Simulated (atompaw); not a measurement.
# LDA (PW92) PAW (atompaw) dataset for Eu (Z = 63), scalar-relativistic all-electron reference.

Input for atompaw 4.2.0.5:

```
Eu 63
LDA-PW scalarrelativistic loggrid 2001 logderivrange -5 5 251
6 6 5 4 0 0
6 0 1
6 1 1
5 2 0
4 3 7
0 0 0
c
c
c
c
v
v
c
c
c
v
v
c
c
v
v
3
3.00 2.65 2.85 2.00
n
n
y
1.8
n
y
2.95
n
custom rrkj gramschmidtortho sinc
bessel
2.00
2.00
2.85
3.00
3.00
3.00
0.85
0.85
PWSCFOUT
UPFDX 0.0125d0 UPFXMIN -7.d0 UPFZMESH 63.d0
END
```

Command:

```bash
atompaw < Eu.input > Eu.log
```

Resulting log (summary file):

```
Completed calculations for Eu (AE)

 Exchange-correlation type: LDA, Perdew-Wang correlation

 Radial integration grid is logarithmic
 r0 =   1.0731559E-04 h =   6.7608823E-03   n =      2001 rmax =   8.0000000E+01

 Scalar relativistic calculation

 AEatom converged in  44 iterations
   nz     =  63.00
   delta  =       5.722014119053E-17

 All Electron Orbital energies:
  n  l      occupancy      energy
  1  0      2.0000000E+00 -3.5519290E+03
  2  0      2.0000000E+00 -5.8343200E+02
  3  0      2.0000000E+00 -1.2842139E+02
  4  0      2.0000000E+00 -2.5533799E+01
  5  0      2.0000000E+00 -3.3933213E+00
  6  0      1.0000000E+00 -3.3312147E-01
  2  1      6.0000000E+00 -5.2005195E+02
  3  1      6.0000000E+00 -1.0869758E+02
  4  1      6.0000000E+00 -1.9041863E+01
  5  1      6.0000000E+00 -1.8545073E+00
  6  1      1.0000000E+00 -1.3549884E-01
  3  2      1.0000000E+01 -8.2270792E+01
  4  2      1.0000000E+01 -9.9973535E+00
  5  2      0.0000000E+00 -2.0056313E-01
  4  3      7.0000000E+00 -3.1233722E-01

 Total energy
   Total                    :   -21673.17136770029902

 ---
 Completed calculations for Eu (SC)

 Exchange-correlation type: LDA, Perdew-Wang correlation

 Radial integration grid is logarithmic
 r0 =   1.0731559E-04 h =   6.7608823E-03   n =      2001 rmax =   8.0000000E+01

 Scalar relativistic calculation

 SCatom converged in   4 iterations
   nz     =  63.00
   delta  =       5.208044091282E-16

 Valence Electron Orbital energies:
  n  l      occupancy      energy
   5  0      2.0000000E+00 -3.3933213E+00
   6  0      1.0000000E+00 -3.3312147E-01
   5  1      6.0000000E+00 -1.8545073E+00
   6  1      1.0000000E+00 -1.3549884E-01
   5  2      0.0000000E+00 -2.0056313E-01
   4  3      7.0000000E+00 -3.1233722E-01

 Total energy
   Total                    :   -21673.17136770037177
   Valence                  :     -627.02695729287825

 PAW parameters:
       lmax =            3
         rc =    3.0130849334651644
        irc =         1516
   rc_shape =    2.6678261328651929
    rc_vloc =    2.8544392413425421
    rc_core =    2.0083102418281773
   Vloc: truncated form - Vps(r)=A.sin(qr)/r for r<rc
   Projector type: RRKJ pseudization + Gram-Schmidt ortho.
   Sinc^2 compensation charge shape zeroed at   2.6678E+00

 Number of basis functions     8
 No.   n  nodes  l      Energy         Cp coeff         Occ
  1    5    4    0   -0.3393321E+01  0.1000000E+01  0.2000000E+01
  2    6    5    0   -0.3331215E+00  0.3361194E+00  0.1000000E+01
  3    5    3    1   -0.1854507E+01  0.1000000E+01  0.6000000E+01
  4    6    4    1   -0.1354988E+00  0.5714754E+00  0.1000000E+01
  5    5    2    2   -0.2005631E+00  0.1000000E+01  0.0000000E+00
  6  999    3    2    0.1800000E+01 -0.6737809E+00  0.0000000E+00
  7    4    0    3   -0.3123372E+00  0.1000000E+01  0.7000000E+01
  8  999    1    3    0.2950000E+01  0.3137444E+00  0.0000000E+00

 Eigenvalues of overlap operator (in the basis of projectors):
    1        2.77189203E-02
    2        2.29803754E-01
    3        2.33320088E-01
    4        1.10370814E+00
    5        3.67430492E+00
    6        5.22322713E+00
    7        8.73470436E+00
    8        1.44285086E+01

 Orbital leakage outside PAW augmentation regions
   orb  is_core?  %out_of_sphere
   1 0    T           0.00
   2 0    T          -0.00
   3 0    T          -0.00
   4 0    T           0.00
   5 0    F           0.41
   6 0    F          77.62
   2 1    T           0.00
   3 1    T          -0.00
   4 1    T           0.00
   5 1    F           2.46
   6 1    F          93.84
   3 2    T           0.00
   4 2    T           0.00
   5 2    F          42.92
   4 3    F           1.31

 Summary of PAW energies
   Total valence energy     :   -627.02695631190045
   Smooth energy            :    142.74164958369772
   One center               :   -769.76860589559817
   Smooth kinetic           :    150.05188378405938
   Vloc energy              :      8.88404467821866
   Smooth exch-corr         :    -18.95137236935227
   One-center xc            :   -450.15617403188344
```

The run took about 24 s on one core of a shared server CPU.
